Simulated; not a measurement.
Harmonic frequencies (cm⁻¹) at PBE0-D4/def2-TZVP from the program: 120, 170, 366, 507, 603, 661, 701, 850, 912, 924, 1162, 2208, 2213, 2591, 2687.

(1) Which molecule is it?
A. `FB1NC1F`
B. `F[CH]1[NH][AlH]1`
C. `B[SiH2]Cl`
D. `O[SiH](F)[SeH]`

## Answers

(1) C.

Wall times of runs on species here: PBE0-D4/def2-TZVP vibrational analysis (4 runs), 45 to 94 s each. They ran on 2 threads of various Arm Neoverse and Intel Xeon processors. Shared hosts; development build.
